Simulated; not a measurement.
Problem. Spin polarisation of the 5d9 shell in Pt. Start: [Xe] 4f14 5d(up 4.5, down 4.5) 6s(up 0.5, down 0.5); electrons of 5d are moved from spin down to spin up, other shells keep equal spins. All-electron calculation, scalar-relativistic Kohn-Sham, BLYP, spin-polarised, spherical densities, finite nucleus; Fermi nuclear charge, rms radius of each element as measured or else 0.836 A^(1/3) + 0.57 fm. Program: a radial shooting solver on a logarithmic mesh with Libxc functionals. Estimate the energy gained and the exchange splitting at a moment of 1 Bohr magnetons.

Solution. At moment 1 the spin-polarisation energy is -0.136 eV and the 5d exchange splitting 0.546 eV, that is 0.546 eV per Bohr magneton; E = -I m^2/4 would give I = 0.546 eV.

Cost: two timed runs behind this needed 0.33 s of wall time each, on one thread (processor not recorded).
